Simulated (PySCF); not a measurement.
PySCF input for HO2, SMILES [O]O (connectivity only; charge and spin as stated), charge -1, multiplicity 1, HF/def2-TZVPD. The structure is a stationary point at r2SCAN-D4/def2-TZVPD. The spin state was assumed, not searched. The isomer is the one that the SMILES or the coordinates give; other isomers of the formula were not compared.

```python
import numpy as np
from pyscf import gto, scf, dft, lo
from pyscf.data import radii
from pyscf.prop.polarizability import rks as pol

mol = gto.M(
    atom='''
    O     0.01555563    0.80996033    0.00000000
    O    -0.11790666   -0.69455793    0.00000000
    H     0.81880827   -0.92321924    0.00000000
    ''',
    basis='def2-TZVPD',
    charge=-1,
    spin=0,
    symmetry=True,
    max_memory=1600,
    verbose=4,
)
mf = scf.RHF(mol).density_fit(auxbasis='def2-universal-jkfit')
mf.conv_tol = 1e-10
mf.max_cycle = 100
mf.kernel()
mf.analyze()

# [left out here: the lines that compute and print the populations, bond orders and multipoles]
```

Log of the run:

```
PySCF version 2.14.0

[INPUT] verbose = 4
[INPUT] num. atoms = 3
[INPUT] num. electrons = 18
[INPUT] charge = -1
[INPUT] spin (= nelec alpha-beta = 2S) = 0
[INPUT] symmetry True subgroup None
[INPUT] Mole.unit = angstrom
[INPUT] Symbol           X                Y                Z      unit          X                Y                Z       unit  Magmom
[INPUT]  1 O      0.015555630000   0.809960330000   0.000000000000 AA    0.029395880395   1.530603195462   0.000000000000 Bohr   0.0
[INPUT]  2 O     -0.117906660000  -0.694557930000   0.000000000000 AA   -0.222811295662  -1.312524265345   0.000000000000 Bohr   0.0
[INPUT]  3 H      0.818808270000  -0.923219240000   0.000000000000 AA    1.547323378829  -1.744631516529   0.000000000000 Bohr   0.0

nuclear repulsion = 29.0290198564821
point group symmetry = Cs
symmetry origin: [ 3.33481082e-09 -4.44641435e-09  0.00000000e+00]
symmetry axis x: [ 1.00000000e+00 -4.63723154e-09  0.00000000e+00]
symmetry axis y: [4.63723154e-09 1.00000000e+00 0.00000000e+00]
symmetry axis z: [0. 0. 1.]
num. orbitals of irrep A' = 61
num. orbitals of irrep A" = 28
number of shells = 33
number of NR pGTOs = 121
number of NR cGTOs = 89
basis = def2-TZVPD
ecp = {}


******** <class 'pyscf.df.df_jk.DFSymAdaptedRHF'> ********
method = DFSymAdaptedRHF
initial guess = minao
damping factor = 0
level_shift factor = 0
DIIS = <class 'pyscf.scf.diis.CDIIS'>
diis_start_cycle = 1
diis_space = 8
diis_damp = 0
SCF conv_tol = 1e-10
SCF conv_tol_grad = None
SCF max_cycles = 100
direct_scf = False
Freeze 0 electrons in irreps []
    18 free electrons in irreps A' A"
Set gradient conv threshold to 1e-05
Initial guess from minao.
******** <class 'pyscf.df.df.DF'> ********
auxbasis = def2-universal-jkfit
init E= -149.798035646931
HOMO (A") = -0.319625790076314  LUMO (A') = -0.0537530561281514  gap/eV = 7.23477
cycle= 1 E= -150.140737800946  delta_E= -0.343  |g|= 0.57  |ddm|= 1.21
HOMO (A") = 0.0285780445552385  LUMO (A') = 0.221363355702712  gap/eV = 5.24596
cycle= 2 E= -150.188352039198  delta_E= -0.0476  |g|= 0.433  |ddm|= 0.685
HOMO (A") = -0.104544585374626  LUMO (A') = 0.227428739905169  gap/eV = 9.03345
cycle= 3 E= -150.220774418423  delta_E= -0.0324  |g|= 0.0568  |ddm|= 0.235
HOMO (A") = -0.111952540944445  LUMO (A') = 0.229260546853537  gap/eV = 9.28488
cycle= 4 E= -150.221833768835  delta_E= -0.00106  |g|= 0.0341  |ddm|= 0.0461
HOMO (A") = -0.114133138684944  LUMO (A') = 0.230270539779339  gap/eV = 9.37170
cycle= 5 E= -150.222216680241  delta_E= -0.000383  |g|= 0.0118  |ddm|= 0.026
HOMO (A") = -0.116935366607549  LUMO (A') = 0.230699748822208  gap/eV = 9.45963
cycle= 6 E= -150.222342541197  delta_E= -0.000126  |g|= 0.00462  |ddm|= 0.0193
HOMO (A") = -0.11666879501097  LUMO (A') = 0.230933228484957  gap/eV = 9.45873
cycle= 7 E= -150.222362286316  delta_E= -1.97e-05  |g|= 0.000943  |ddm|= 0.00976
HOMO (A") = -0.116730195966359  LUMO (A') = 0.23098773289643  gap/eV = 9.46189
cycle= 8 E= -150.222363297317  delta_E= -1.01e-06  |g|= 0.000314  |ddm|= 0.00256
HOMO (A") = -0.116727552425071  LUMO (A') = 0.230991158701397  gap/eV = 9.46191
cycle= 9 E= -150.222363424616  delta_E= -1.27e-07  |g|= 0.000139  |ddm|= 0.000945
HOMO (A") = -0.116719489471386  LUMO (A') = 0.230991215399885  gap/eV = 9.46169
cycle= 10 E= -150.222363455781  delta_E= -3.12e-08  |g|= 5.76e-05  |ddm|= 0.000441
HOMO (A") = -0.116723895502806  LUMO (A') = 0.23099032256808  gap/eV = 9.46179
cycle= 11 E= -150.222363461316  delta_E= -5.53e-09  |g|= 2.15e-05  |ddm|= 0.000197
HOMO (A") = -0.116721632000007  LUMO (A') = 0.230990087324032  gap/eV = 9.46172
cycle= 12 E= -150.222363461975  delta_E= -6.59e-10  |g|= 5.14e-06  |ddm|= 8.42e-05
HOMO (A") = -0.116722427764667  LUMO (A') = 0.230990181953889  gap/eV = 9.46174
cycle= 13 E= -150.222363461998  delta_E= -2.34e-11  |g|= 1.72e-06  |ddm|= 1.3e-05
HOMO (A") = -0.116722109618863  LUMO (A') = 0.230990190505089  gap/eV = 9.46173
Extra cycle  E= -150.222363461999  delta_E= -6.25e-13  |g|= 1.13e-06  |ddm|= 3.33e-06
converged SCF energy = -150.222363461999
**** SCF Summaries ****
Total Energy =                        -150.222363461998924
Nuclear Repulsion Energy =              29.029019856482108
One-electron Energy =                 -271.133297387117352
Two-electron Energy =                   91.881914068636320
Two-electron Coulomb Energy =          108.801935313447814
DFT Exchange-Correlation Energy =      -16.920021244811494
HOMO-LUMO gap [eV] =                     9.461733622574970
Wave-function symmetry = A'
occupancy for each irrep:     A'   A"
                               7    2
**** MO energy ****
MO #1 (A' #1), energy= -20.3174663104448 occ= 2
MO #2 (A' #2), energy= -20.2566793562246 occ= 2
MO #3 (A' #3), energy= -1.09986009450478 occ= 2
MO #4 (A' #4), energy= -0.825101812373681 occ= 2
MO #5 (A' #5), energy= -0.388952697295849 occ= 2
MO #6 (A" #1), energy= -0.28529434789015 occ= 2
MO #7 (A' #6), energy= -0.252015491667002 occ= 2
MO #8 (A' #7), energy= -0.142641849067985 occ= 2
MO #9 (A" #2), energy= -0.116722109618863 occ= 2
MO #10 (A' #8), energy= 0.230990190505089 occ= 0
MO #11 (A' #9), energy= 0.25754549331045 occ= 0
MO #12 (A' #10), energy= 0.293323443307912 occ= 0
MO #13 (A" #3), energy= 0.306534455465788 occ= 0
MO #14 (A' #11), energy= 0.329339273035662 occ= 0
MO #15 (A" #4), energy= 0.339847316570473 occ= 0
MO #16 (A' #12), energy= 0.352563232219022 occ= 0
MO #17 (A' #13), energy= 0.457825197031804 occ= 0
MO #18 (A" #5), energy= 0.466136335470071 occ= 0
MO #19 (A' #14), energy= 0.475026481310297 occ= 0
MO #20 (A' #15), energy= 0.524484790817077 occ= 0
MO #21 (A' #16), energy= 0.575539871413135 occ= 0
MO #22 (A' #17), energy= 0.613628579639454 occ= 0
MO #23 (A' #18), energy= 0.742256547160331 occ= 0
MO #24 (A' #19), energy= 0.753243118196987 occ= 0
MO #25 (A" #6), energy= 0.766483493239475 occ= 0
MO #26 (A' #20), energy= 0.802272314338592 occ= 0
MO #27 (A" #7), energy= 0.814822517127512 occ= 0
MO #28 (A' #21), energy= 0.824938433503991 occ= 0
MO #29 (A" #8), energy= 0.841954823248655 occ= 0
MO #30 (A' #22), energy= 0.855808357054302 occ= 0
MO #31 (A" #9), energy= 0.869119851478178 occ= 0
MO #32 (A' #23), energy= 0.936499916631519 occ= 0
MO #33 (A" #10), energy= 1.05011586465944 occ= 0
MO #34 (A' #24), energy= 1.09636773790429 occ= 0
MO #35 (A' #25), energy= 1.11314299806607 occ= 0
MO #36 (A' #26), energy= 1.23023324140865 occ= 0
MO #37 (A' #27), energy= 1.25456115468347 occ= 0
MO #38 (A" #11), energy= 1.26934378805802 occ= 0
MO #39 (A' #28), energy= 1.32361231101473 occ= 0
MO #40 (A' #29), energy= 1.38036063157536 occ= 0
MO #41 (A' #30), energy= 1.6328125871032 occ= 0
MO #42 (A" #12), energy= 2.01384365106802 occ= 0
MO #43 (A' #31), energy= 2.02719455288622 occ= 0
MO #44 (A" #13), energy= 2.08663506476977 occ= 0
MO #45 (A' #32), energy= 2.24655801176842 occ= 0
MO #46 (A' #33), energy= 2.30617534857496 occ= 0
MO #47 (A" #14), energy= 2.31027635075771 occ= 0
MO #48 (A' #34), energy= 2.38312956279726 occ= 0
MO #49 (A' #35), energy= 2.43470278362446 occ= 0
MO #50 (A" #15), energy= 2.63575024799871 occ= 0
MO #51 (A" #16), energy= 2.6940647276052 occ= 0
MO #52 (A' #36), energy= 2.88554927454408 occ= 0
MO #53 (A' #37), energy= 2.95170299265757 occ= 0
MO #54 (A' #38), energy= 3.0485622806483 occ= 0
MO #55 (A" #17), energy= 3.347570343397 occ= 0
MO #56 (A' #39), energy= 3.37312601498575 occ= 0
MO #57 (A' #40), energy= 3.47882129432938 occ= 0
MO #58 (A' #41), energy= 3.50706180708342 occ= 0
MO #59 (A" #18), energy= 3.63113927093015 occ= 0
MO #60 (A' #42), energy= 3.72178013955498 occ= 0
MO #61 (A' #43), energy= 3.8253973026289 occ= 0
MO #62 (A' #44), energy= 4.50227204431842 occ= 0
MO #63 (A' #45), energy= 4.74409225327575 occ= 0
MO #64 (A" #19), energy= 5.51795401380847 occ= 0
MO #65 (A' #46), energy= 5.59081668817593 occ= 0
MO #66 (A" #20), energy= 5.67616267931147 occ= 0
MO #67 (A' #47), energy= 5.69966237131911 occ= 0
MO #68 (A' #48), energy= 5.82243915350129 occ= 0
MO #69 (A" #21), energy= 5.94244310193824 occ= 0
MO #70 (A' #49), energy= 5.94865751616447 occ= 0
MO #71 (A" #22), energy= 6.07969722951317 occ= 0
MO #72 (A" #23), energy= 6.15804284107792 occ= 0
MO #73 (A' #50), energy= 6.18186570950027 occ= 0
MO #74 (A' #51), energy= 6.47377038191623 occ= 0
MO #75 (A" #24), energy= 6.5425843163526 occ= 0
MO #76 (A' #52), energy= 6.92525967516193 occ= 0
MO #77 (A' #53), energy= 7.0991292565865 occ= 0
MO #78 (A" #25), energy= 7.19933244788632 occ= 0
MO #79 (A" #26), energy= 7.2127281176032 occ= 0
MO #80 (A' #54), energy= 7.2515611437054 occ= 0
MO #81 (A' #55), energy= 7.27062579638431 occ= 0
MO #82 (A" #27), energy= 7.3106469526144 occ= 0
MO #83 (A' #56), energy= 7.54977825693118 occ= 0
MO #84 (A" #28), energy= 7.64647114165549 occ= 0
MO #85 (A' #57), energy= 7.72578995318539 occ= 0
MO #86 (A' #58), energy= 7.91974783715143 occ= 0
MO #87 (A' #59), energy= 8.67997189005116 occ= 0
MO #88 (A' #60), energy= 45.2191670705309 occ= 0
MO #89 (A' #61), energy= 45.8667650617095 occ= 0
 ** Mulliken pop on meta-lowdin orthogonal AOs  **
 ** Mulliken pop  **
pop of  0 O 1s            1.99999
pop of  0 O 2s            1.91803
pop of  0 O 3s            0.00817
pop of  0 O 4s            0.00137
pop of  0 O 5s            0.00063
pop of  0 O 6s            0.00028
pop of  0 O 2px           1.96590
pop of  0 O 2py           0.80974
pop of  0 O 2pz           1.97862
pop of  0 O 3px           0.01643
pop of  0 O 3py           0.00219
pop of  0 O 3pz           0.01435
pop of  0 O 4px           0.00012
pop of  0 O 4py           0.00036
pop of  0 O 4pz           0.00001
pop of  0 O 5px           0.00008
pop of  0 O 5py           0.00048
pop of  0 O 5pz           0.00006
pop of  0 O 3dxy          0.00027
pop of  0 O 3dyz          0.00081
pop of  0 O 3dz^2         0.00091
pop of  0 O 3dxz          0.00003
pop of  0 O 3dx2-y2       0.00231
pop of  0 O 4dxy          0.00074
pop of  0 O 4dyz          0.00142
pop of  0 O 4dz^2         0.00008
pop of  0 O 4dxz          0.00005
pop of  0 O 4dx2-y2       0.00012
pop of  0 O 5dxy          0.00143
pop of  0 O 5dyz          0.00241
pop of  0 O 5dz^2         0.00003
pop of  0 O 5dxz          0.00005
pop of  0 O 5dx2-y2       0.00011
pop of  0 O 4f-3          0.00011
pop of  0 O 4f-2          0.00000
pop of  0 O 4f-1          0.00008
pop of  0 O 4f+0          0.00003
pop of  0 O 4f+1          0.00001
pop of  0 O 4f+2          0.00004
pop of  0 O 4f+3          0.00007
pop of  1 O 1s            1.99999
pop of  1 O 2s            1.72059
pop of  1 O 3s            0.00693
pop of  1 O 4s            0.00285
pop of  1 O 5s            0.00110
pop of  1 O 6s            0.00024
pop of  1 O 2px           1.51950
pop of  1 O 2py           1.29385
pop of  1 O 2pz           1.98077
pop of  1 O 3px           0.00213
pop of  1 O 3py           0.00165
pop of  1 O 3pz           0.00537
pop of  1 O 4px           0.00112
pop of  1 O 4py           0.00117
pop of  1 O 4pz           0.00047
pop of  1 O 5px           0.00024
pop of  1 O 5py           0.00014
pop of  1 O 5pz           0.00025
pop of  1 O 3dxy          0.00352
pop of  1 O 3dyz          0.00229
pop of  1 O 3dz^2         0.00255
pop of  1 O 3dxz          0.00169
pop of  1 O 3dx2-y2       0.00389
pop of  1 O 4dxy          0.00176
pop of  1 O 4dyz          0.00271
pop of  1 O 4dz^2         0.00020
pop of  1 O 4dxz          0.00029
pop of  1 O 4dx2-y2       0.00048
pop of  1 O 5dxy          0.00195
pop of  1 O 5dyz          0.00324
pop of  1 O 5dz^2         0.00018
pop of  1 O 5dxz          0.00004
pop of  1 O 5dx2-y2       0.00062
pop of  1 O 4f-3          0.00024
pop of  1 O 4f-2          0.00001
pop of  1 O 4f-1          0.00008
pop of  1 O 4f+0          0.00010
pop of  1 O 4f+1          0.00024
pop of  1 O 4f+2          0.00002
pop of  1 O 4f+3          0.00012
pop of  2 H 1s            0.68184
pop of  2 H 2s            0.01122
pop of  2 H 3s            0.00486
pop of  2 H 2px           0.00148
pop of  2 H 2py           0.00146
pop of  2 H 2pz           0.00466
pop of  2 H 3px           0.00090
pop of  2 H 3py           0.00088
pop of  2 H 3pz           0.00020
 [note: PySCF takes these on meta-Lowdin orbitals]
 ** Mulliken atomic charges  **
charge of    0O =     -0.72790
charge of    1O =     -0.56459
charge of    2H =      0.29250

WARN: System has nonzero charge -1; the dipole moment is origin-dependent.
Location of origin: [0. 0. 0.]

Dipole moment(X, Y, Z, Debye):  1.46347, -1.99682,  0.00000
Mulliken charges [-0.7261 -0.534   0.2601] spin [0. 0. 0.]
lowdin charges [-0.5796 -0.4121 -0.0083] spin [0. 0. 0.]
meta_lowdin charges [-0.7279 -0.5646  0.2925] spin [0. 0. 0.]
IAO charges [-0.7289 -0.5925  0.3214] spin [0. 0. 0.]
bond order O1-O2: Mayer 0.637, Wiberg (Lowdin) 2.334
bond order O1-H3: Mayer -0.009, Wiberg (Lowdin) 0.237
bond order O2-H3: Mayer 0.966, Wiberg (Lowdin) 1.289
dipole / D [ 1.4635 -1.9968  0.    ] traceless quadrupole (Buckingham) / D A [[ 3.1715 -2.6659  0.    ]
 [-2.6659 -3.5232  0.    ]
 [ 0.      0.      0.3517]]
ESP charges [-0.6936 -0.6318  0.3254]
Isotropic polarizability 21.2745161017
Polarizability anisotropy 11.7504304144
```

The run converged.

Cost: roughly 1.0 core-seconds.
